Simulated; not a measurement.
Results of a calculation; reference values are marked as such.
Cf3+, configuration [Rn] 5f8 6d1 (not the ground configuration).

Level of theory: Dirac Kohn-Sham, PBEsol, spin-unpolarised, spherical densities, point nucleus; open shells fill j = l - 1/2 first (a radial shooting solver on a logarithmic mesh with Libxc functionals).

Energy parts (hartree):
part                       energy
total                 -33099.5120
kinetic                42279.3138
electron-nucleus      -86957.6020
Hartree                12109.4570
exchange-correlation    -530.6808

Orbitals (lengths in bohr, moments of r in powers of bohr; r(max) is where P^2 peaks; r(90%) holds 90 % of the orbital's charge):
[
 {"orbital": "1s1/2", "occ.": "2", "eigenvalue (hartree)": "-4977.534", "r(90%)": "0.0231", "r(max)": "0.007184", "<r>": "0.01237", "<r^4>": "1.381e-07"},
 {"orbital": "2s1/2", "occ.": "2", "eigenvalue (hartree)": "-953.5849", "r(90%)": "0.0813", "r(max)": "0.04390", "<r>": "0.05107", "<r^4>": "0.00001813"},
 {"orbital": "2p1/2", "occ.": "2", "eigenvalue (hartree)": "-920.9518", "r(90%)": "0.0700", "r(max)": "0.03074", "<r>": "0.04099", "<r^4>": "0.00001018"},
 {"orbital": "2p3/2", "occ.": "4", "eigenvalue (hartree)": "-727.2639", "r(90%)": "0.0848", "r(max)": "0.04050", "<r>": "0.05209", "<r^4>": "0.00002158"},
 {"orbital": "3s1/2", "occ.": "2", "eigenvalue (hartree)": "-246.3982", "r(90%)": "0.198", "r(max)": "0.1244", "<r>": "0.1335", "<r^4>": "0.0006445"},
 {"orbital": "3p1/2", "occ.": "2", "eigenvalue (hartree)": "-231.6477", "r(90%)": "0.190", "r(max)": "0.1148", "<r>": "0.1250", "<r^4>": "0.0005409"},
 {"orbital": "3p3/2", "occ.": "4", "eigenvalue (hartree)": "-186.2762", "r(90%)": "0.217", "r(max)": "0.1340", "<r>": "0.1448", "<r^4>": "0.0009331"},
 {"orbital": "3d3/2", "occ.": "4", "eigenvalue (hartree)": "-163.6792", "r(90%)": "0.193", "r(max)": "0.1025", "<r>": "0.1244", "<r^4>": "0.0005805"},
 {"orbital": "3d5/2", "occ.": "6", "eigenvalue (hartree)": "-154.8412", "r(90%)": "0.201", "r(max)": "0.1075", "<r>": "0.1301", "<r^4>": "0.0006753"},
 {"orbital": "4s1/2", "occ.": "2", "eigenvalue (hartree)": "-65.94536", "r(90%)": "0.413", "r(max)": "0.2761", "<r>": "0.2884", "<r^4>": "0.01268"},
 {"orbital": "4p1/2", "occ.": "2", "eigenvalue (hartree)": "-59.19675", "r(90%)": "0.415", "r(max)": "0.2716", "<r>": "0.2858", "<r^4>": "0.01272"},
 {"orbital": "4p3/2", "occ.": "4", "eigenvalue (hartree)": "-46.98908", "r(90%)": "0.468", "r(max)": "0.3082", "<r>": "0.3241", "<r^4>": "0.02068"},
 {"orbital": "4d3/2", "occ.": "4", "eigenvalue (hartree)": "-36.48942", "r(90%)": "0.471", "r(max)": "0.2949", "<r>": "0.3183", "<r^4>": "0.02088"},
 {"orbital": "4d5/2", "occ.": "6", "eigenvalue (hartree)": "-34.30220", "r(90%)": "0.486", "r(max)": "0.3051", "<r>": "0.3294", "<r^4>": "0.02376"},
 {"orbital": "4f5/2", "occ.": "6", "eigenvalue (hartree)": "-20.46675", "r(90%)": "0.482", "r(max)": "0.2555", "<r>": "0.3132", "<r^4>": "0.02275"},
 {"orbital": "4f7/2", "occ.": "8", "eigenvalue (hartree)": "-19.86720", "r(90%)": "0.489", "r(max)": "0.2599", "<r>": "0.3185", "<r^4>": "0.02419"},
 {"orbital": "5s1/2", "occ.": "2", "eigenvalue (hartree)": "-16.00681", "r(90%)": "0.830", "r(max)": "0.5640", "<r>": "0.5890", "<r^4>": "0.2104"},
 {"orbital": "5p1/2", "occ.": "2", "eigenvalue (hartree)": "-13.26575", "r(90%)": "0.864", "r(max)": "0.5768", "<r>": "0.6082", "<r^4>": "0.2454"},
 {"orbital": "5p3/2", "occ.": "4", "eigenvalue (hartree)": "-10.14980", "r(90%)": "0.978", "r(max)": "0.6502", "<r>": "0.6885", "<r^4>": "0.4028"},
 {"orbital": "5d3/2", "occ.": "4", "eigenvalue (hartree)": "-6.17337", "r(90%)": "1.10", "r(max)": "0.6907", "<r>": "0.7551", "<r^4>": "0.6270"},
 {"orbital": "5d5/2", "occ.": "6", "eigenvalue (hartree)": "-5.70833", "r(90%)": "1.14", "r(max)": "0.7138", "<r>": "0.7824", "<r^4>": "0.7241"},
 {"orbital": "6s1/2", "occ.": "2", "eigenvalue (hartree)": "-3.22835", "r(90%)": "1.81", "r(max)": "1.177", "<r>": "1.278", "<r^4>": "4.724"},
 {"orbital": "6p1/2", "occ.": "2", "eigenvalue (hartree)": "-2.39383", "r(90%)": "2.02", "r(max)": "1.271", "<r>": "1.409", "<r^4>": "7.240"},
 {"orbital": "6p3/2", "occ.": "4", "eigenvalue (hartree)": "-1.86080", "r(90%)": "2.35", "r(max)": "1.468", "<r>": "1.638", "<r^4>": "13.25"},
 {"orbital": "5f5/2", "occ.": "6", "eigenvalue (hartree)": "-1.38351", "r(90%)": "1.70", "r(max)": "0.8521", "<r>": "1.083", "<r^4>": "3.819"},
 {"orbital": "5f7/2", "occ.": "2", "eigenvalue (hartree)": "-1.31660", "r(90%)": "1.75", "r(max)": "0.8687", "<r>": "1.111", "<r^4>": "4.285"},
 {"orbital": "6d3/2", "occ.": "1", "eigenvalue (hartree)": "-0.93624", "r(90%)": "3.29", "r(max)": "1.889", "<r>": "2.223", "<r^4>": "49.40"},
 {"orbital": "7s1/2", "occ.": "0", "eigenvalue (hartree)": "-0.90796", "r(90%)": "4.17", "r(max)": "2.709", "<r>": "2.950", "<r^4>": "131.1"},
 {"orbital": "6d5/2", "occ.": "0", "eigenvalue (hartree)": "-0.89252", "r(90%)": "3.42", "r(max)": "1.971", "<r>": "2.317", "<r^4>": "57.96"},
 {"orbital": "7p1/2", "occ.": "0", "eigenvalue (hartree)": "-0.70990", "r(90%)": "4.81", "r(max)": "3.119", "<r>": "3.400", "<r^4>": "232.6"},
 {"orbital": "7p3/2", "occ.": "0", "eigenvalue (hartree)": "-0.62058", "r(90%)": "5.39", "r(max)": "3.566", "<r>": "3.829", "<r^4>": "368.5"}
]

The highest occupied level is 6d3/2 at -25.476 eV. The density falls to 0.001 e/bohr^3 at r = 3.59 bohr. Summed over all electrons, <r^2> = 51.72 bohr^2, which gives a Langevin (diamagnetic) susceptibility term of -41 x 10^-6 cm^3/mol.

Run time: the calculation behind this took 0.29 s of wall time on one thread (processor not recorded).
